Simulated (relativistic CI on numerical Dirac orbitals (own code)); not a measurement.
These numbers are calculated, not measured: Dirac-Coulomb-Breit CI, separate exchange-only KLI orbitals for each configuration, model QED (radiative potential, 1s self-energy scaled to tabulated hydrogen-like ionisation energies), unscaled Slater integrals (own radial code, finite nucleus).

Configuration list (outside the closed core 1s2): 2s²2p², 2s2p³, 2p⁴, 2s²2p3s, 2s²2p3p, 2s²2p3d, 2p³3s, 2p³3p, 2p³3d, 2s2p²3s, 2s2p²3p, 2s2p²3d, 2s²2p4s, 2s²2p4p, 2s²2p4d, 2s²2p4f, 2s²3s², 2s²3s3p, 2s²3s3d, 2s²2p5s, 2s²3p², 2s²2p5p, 2s²2p5d, 2s²2p5f, 2s²2p5g, 2s²3p3d, 2s2p²4s, 2s2p3s², 2s²3d², 2s2p²4p, 2s2p²4d, 2s2p²4f, 2s2p3s3p, 2s2p3s3d, 2s2p3p², 2s2p3p3d. Levels of other configurations are missing.

At this charge energies of transitions that change n are usually good to better than 1 %, and those within a shell (Δn = 0) to a few per cent.

Outline of the computed level scheme of Lr XCVIII. Lowest level of each configuration: 2s²2p² ³P0 at 0.0 eV; 2s2p³ ³P°2 at 7636.0 eV; 2p⁴ ³P2 at 15481.3 eV; 2s²2p3s ³P°0 at 23917.8 eV; 2s²2p3p ³D1 at 24063.7 eV; 2s2p²3s ⁵P1 at 24425.2 eV; 2s2p²3p ³P°1 at 24589.5 eV; 2s²2p3d ³F°2 at 26297.4 eV; 2s2p²3d ³D1 at 26810.0 eV.

Some strong electric-dipole decays among the lowest 45 levels: 2s²2p3d ³D°1 → 2s²2p² ³P0 (8.7e+15 s⁻¹); 2s2p²3d ³D3 → 2s2p³ ³P°2 (6.0e+15 s⁻¹); 2s²2p3d ³F°3 → 2s²2p² ¹D2 (6.0e+15 s⁻¹); 2s2p²3d ³D2 → 2s2p³ ¹P°1 (5.4e+15 s⁻¹); 2s²2p3d ³P°2 → 2s²2p² ³P1 (5.2e+15 s⁻¹); 2s2p²3p ³P°1 → 2s²2p² ³P0 (2.5e+15 s⁻¹); 2s2p²3p ³D°1 → 2s²2p² ³P0 (1.4e+15 s⁻¹); 2s²2p3s ³P°0 → 2s²2p² ³P1 (1.4e+15 s⁻¹).

LS names give the leading component of a level, which can be under half, so a name can repeat, a term be missing and a line seem to break the LS rules.

The run behind this took 4.5 s on one thread (processor not recorded).
